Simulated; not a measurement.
Results of a calculation; reference values are marked as such.
Kinetic energies: the exact non-interacting value of the Kohn-Sham orbitals and orbital-free approximations, in hartree. Species: Tb4+ [Xe] 4f7; Mo [Kr] 4d5 5s1; Rb [Kr] 5s1; Pu41+ [Kr] 4d10 4f7; B2+ [He] 2s1. Level of theory: non-relativistic Kohn-Sham, exchange-only B88, spin-polarised, spherical densities, point nucleus (a radial shooting solver on a logarithmic mesh with Libxc functionals). Every spin shell is full or empty, so the densities are truly spherical. Functionals are evaluated on that one density, not self-consistently.

functional	Tb4+	Mo	Rb	Pu41+	B2+
exact	11224.0	3975.61	2938.39	26045.3	23.3653
Thomas-Fermi	10666	3754.0	2767.5	24856	21.033
von Weizsacker	4277.5	1750.7	1349.2	9129.1	22.209
TF + vW	14944	5504.8	4116.8	33985	43.242
TF + vW/5	11522	4104.2	3037.4	26682	25.475
LC94	11223	3978.6	2939.8	26049	23.455
APBEK	11227	3981.2	2942.0	26054	23.445
revAPBEK	11245	3989.0	2948.2	26090	23.640
Perdew 92	11143	3948.9	2917.7	25872	23.506
Thakkar	11141	3955.6	2924.2	25836	23.507
Pearson	11121	3937.1	2907.8	25822	22.444
LKT	13163	4792.1	3571.5	30166	36.502
PG1	12740	4619.0	3438.2	29268	34.781
DePristo-Kress	11201	3973.2	2936.3	25993	23.339
Ernzerhof	11168	3960.9	2927.3	25931	24.152

Run times: 5 timed runs behind this took 0.12 to 0.36 s of wall time each (median 0.29 s), on one thread (processor not recorded).
